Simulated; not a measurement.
CH7N3Si, SMILES `N[SiH]1NCN1`. Charge 0, multiplicity 1. All single points use the PBE0-D4/def2-TZVP geometry. It is one conformer, not always the lowest.

```xyz
12

N     0.252   -2.078   -0.259
Si    0.493   -0.515    0.356
N    -0.867    0.456    0.811
C    -0.499    1.494   -0.159
N     0.665    0.817   -0.727
H     0.741   -2.876    0.106
H    -0.472   -2.322   -0.913
H     1.571   -0.730    1.360
H    -1.204    0.740    1.715
H    -1.290    1.683   -0.899
H    -0.240    2.448    0.322
H     0.850    0.882   -1.712
```

**Question.** What is the dipole moment at r2SCAN/def2-TZVPP? (Best estimate.)

**Answer.** The program gave: 1.08 D, with components (-0.57, -0.73, -0.54) D in this frame, pointing from negative to positive charge.

**Question.** And with PBE, B3LYP, ωB97M-V? (Best estimate.)

**Answer.** The program gave: PBE 1.06 D, B3LYP 1.02 D, ωB97M-V 1.03 D.

**Question.** Give the Mulliken charges with r2SCAN, B3LYP, PBE in def2-TZVPP. (Estimate.)

**Answer.** The calculation gave: 
```csv
atom,r2SCAN,B3LYP,PBE
N1,-0.47,-0.41,-0.39
Si2,0.61,0.57,0.43
N3,-0.43,-0.38,-0.33
C4,0.21,0.07,0.04
N5,-0.43,-0.39,-0.33
H6,0.17,0.14,0.15
H7,0.16,0.14,0.15
H8,-0.13,-0.12,-0.11
H9,0.12,0.11,0.12
H10,0.03,0.07,0.07
H11,0.03,0.07,0.07
H12,0.13,0.12,0.13
```

B3LYP here is the variant with VWN-RPA as its local correlation; programs differ in this.

Wall times of runs on this molecule (12 atoms): PBE0-D4/def2-TZVPP single point, 3.5 s; wB97M-V/def2-TZVPP single point, 13 s; PBE0-D4/def2-TZVP relaxation, 35 s. They ran on 4 threads of Arm Neoverse V1. The hosts were shared, so the times are rough. The program was a development build.
